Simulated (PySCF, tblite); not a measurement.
Isomers of C7H7O (doublet state). Computed with GFN2-xTB (tblite): harmonic, unscaled wavenumbers at the GFN2-xTB geometry, gas phase. The method is semi-empirical: single wavenumbers can be off by several per cent or more. One conformer each. Open shells enter through the occupations alone, without spin polarisation, and single modes of such species can be off by tens of per cent.

Electronic energies: B3LYP/pcH-1 single points on the GFN2-xTB geometries (PySCF, gas phase).

```json
{"SMILES": "C=CC1=[C]CCC1=O", "electronic energy, lowest = 0 (kJ/mol)": "87.5"}
{"SMILES": "C=[C]C1=CCCC1=O", "electronic energy, lowest = 0 (kJ/mol)": "39.5"}
{"SMILES": "C#C/C(=C\\[C]=C)OC", "electronic energy, lowest = 0 (kJ/mol)": "241.6"}
{"SMILES": "[CH2]C(=C)c1ccco1", "electronic energy, lowest = 0 (kJ/mol)": "14.8"}
{"SMILES": "C=CC1=CC[CH]C1=O", "electronic energy, lowest = 0 (kJ/mol)": "0.0"}
{"SMILES": "c1coc([C]2CC2)c1", "electronic energy, lowest = 0 (kJ/mol)": "78.5"}
{"SMILES": "CC1=C[C@@H]2[C]=C[C@H]1O2", "electronic energy, lowest = 0 (kJ/mol)": "289.9"}
{"SMILES": "C#C/C=C(\\[C]=C)OC", "electronic energy, lowest = 0 (kJ/mol)": "252.0"}
{"SMILES": "[CH2]C(=O)C#CC(=C)C", "electronic energy, lowest = 0 (kJ/mol)": "139.7"}
```

Problem. How do GFN2-xTB zero-point energies change the relative energies?

Solution. 
| SMILES | ZPE (kJ/mol) | of it from modes above 1550 cm⁻¹ | electronic (kJ/mol) | with ZPE, lowest = 0 (kJ/mol) | lowest mode (cm⁻¹) | rings |
| --- | --- | --- | --- | --- | --- | --- |
| C=CC1=CC[CH]C1=O | 297.9 | 157.0 | 0.0 | 0.0 | 77 | 1 |
| [CH2]C(=C)c1ccco1 | 300.2 | 141.9 | 14.8 | 17.1 | 30 | 1 |
| C=[C]C1=CCCC1=O | 296.9 | 148.0 | 39.5 | 38.6 | 58 | 1 |
| c1coc([C]2CC2)c1 | 304.0 | 140.0 | 78.5 | 84.6 | 110 | 2 |
| C=CC1=[C]CCC1=O | 301.9 | 157.4 | 87.5 | 91.5 | 65 | 1 |
| [CH2]C(=O)C#CC(=C)C | 289.6 | 152.8 | 139.7 | 131.5 | 24 | 0 |
| C#C/C(=C\[C]=C)OC | 287.1 | 152.9 | 241.6 | 230.9 | 75 | 0 |
| C#C/C=C(\[C]=C)OC | 286.5 | 152.7 | 252.0 | 240.6 | 78 | 0 |
| CC1=C[C@@H]2[C]=C[C@H]1O2 | 306.2 | 148.8 | 289.9 | 298.3 | 128 | 2 |

The zero-point energies span 19.7 kJ/mol, from `C#C/C=C(\[C]=C)OC` to `CC1=C[C@@H]2[C]=C[C@H]1O2`. The order is unchanged.

Problem. And how do the electronic energies of GFN2-xTB itself compare?

Solution. `C=CC1=CC[CH]C1=O` 47.0; `[CH2]C(=C)c1ccco1` 2.7; `C=[C]C1=CCCC1=O` 53.7; `c1coc([C]2CC2)c1` 0.0; `C=CC1=[C]CCC1=O` 128.6; `[CH2]C(=O)C#CC(=C)C` 205.4; `C#C/C(=C\[C]=C)OC` 234.6; `C#C/C=C(\[C]=C)OC` 246.2; `CC1=C[C@@H]2[C]=C[C@H]1O2` 199.2 kJ/mol, lowest = 0. Against the energies above, taken from the same isomer `C=CC1=CC[CH]C1=O`, the largest difference is 137.7 kJ/mol.

Problem. What do entropy and thermal enthalpy add at 298.15 K and 1 bar (rigid rotor, harmonic oscillator, one conformer each)?

Solution. 
```
                   SMILES  point group  symmetry number  S (J/(mol K))  H − H(0) (kJ/mol)  ZPE + H − H(0) − TS (kJ/mol)
         C=CC1=CC[CH]C1=O           Cs                1          361.6              22.49                         212.5
        [CH2]C(=C)c1ccco1           Cs                1          361.6              21.74                         214.1
         c1coc([C]2CC2)c1           Cs                1          353.2              21.03                         219.7
          C=CC1=[C]CCC1=O           Cs                1          367.4              22.61                         215.0
        C#C/C(=C\[C]=C)OC           Cs                1          404.9              28.18                         194.5
        C#C/C=C(\[C]=C)OC           Cs                1          403.5              28.02                         194.2
CC1=C[C@@H]2[C]=C[C@H]1O2           C1                1          338.6              19.59                         224.8
```

S holds R ln(2S + 1) for the spin.

Not tabulated: `C=[C]C1=CCCC1=O` (point group not settled); `[CH2]C(=O)C#CC(=C)C` (lowest mode only 24 cm⁻¹).

Wall-clock times with 15 atoms in the input: PySCF (9 runs), 54 s to 2.4 min each. They ran on one thread of various AMD EPYC and Arm Neoverse processors. The hosts were shared, so the times are rough.
